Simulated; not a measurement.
Results of a calculation; reference values are marked as such.
Ac III, 87 electrons, occupied as [Rn] 7s0.75 6d0.25 (fractional occupations, a model configuration). Code: a radial shooting solver on a logarithmic mesh with Libxc functionals. Model: Dirac Kohn-Sham, LDA (Slater exchange, Perdew-Wang correlation), spin-unpolarised, spherical densities, point nucleus; open shells fill j = l - 1/2 first. Some entries of the table are withheld. Estimate them.

| orbital | occ. | eigenvalue (Ry) | <1/r> (bohr^-1) |
|---|---|---|---|
| 1s1/2 | 2 | -7851.478 | 116.0 |
| 2s1/2 | 2 | -1448.796 | 29.09 |
| 2p1/2 | 2 | (1) | 29.00 |
| 2p3/2 | 4 | (2) | 21.93 |
| 3s1/2 | 2 | -361.9272 | 10.61 |
| 3p1/2 | 2 | -337.8019 | 10.51 |
| 3p3/2 | 4 | -283.2976 | 8.645 |
| 3d3/2 | 4 | -244.5935 | 8.550 |
| 3d5/2 | 6 | -233.3464 | 8.162 |
| 4s1/2 | 2 | -90.60181 | 4.540 |
| 4p1/2 | 2 | -79.86136 | 4.429 |
| 4p3/2 | 4 | -65.87963 | 3.782 |
| 4d3/2 | 4 | (3) | 3.600 |
| 4d5/2 | 6 | (4) | 3.463 |
| 4f5/2 | 6 | -23.40140 | 3.180 |
| 4f7/2 | 8 | -22.74870 | 3.129 |
| 5s1/2 | 2 | -20.24510 | 1.987 |
| 5p1/2 | 2 | -16.19517 | 1.873 |
| 5p3/2 | 4 | -13.03641 | 1.635 |
| 5d3/2 | 4 | -7.14463 | 1.404 |
| 5d5/2 | 6 | -6.68830 | 1.354 |
| 6s1/2 | 2 | (5) | 0.8304 |
| 6p1/2 | 2 | -2.85001 | 0.7319 |
| 6p3/2 | 4 | -2.33733 | 0.6392 |
| 7s1/2 | 0.75 | -1.08281 | 0.3441 |
| 6d3/2 | 0.25 | -1.07223 | 0.4414 |
| 6d5/2 | 0 | -1.03036 | 0.4258 |
| 7p1/2 | 0 | (6) | 0.2945 |
| 7p3/2 | 0 | (7) | 0.2683 |
| 7d3/2 | 0 | -0.41642 | 0.1966 |
| 7d5/2 | 0 | -0.40633 | 0.1926 |

Answer. 
(1) 2p1/2 eigenvalue (Ry): -1395.650
(2) 2p3/2 eigenvalue (Ry): -1156.922
(3) 4d3/2 eigenvalue (Ry): -48.62643
(4) 4d5/2 eigenvalue (Ry): -46.03533
(5) 6s1/2 eigenvalue (Ry): -3.98356
(6) 7p1/2 eigenvalue (Ry): -0.81685
(7) 7p3/2 eigenvalue (Ry): -0.72826

The calculation behind this needed 0.25 s (wall time) on one thread (processor not recorded).
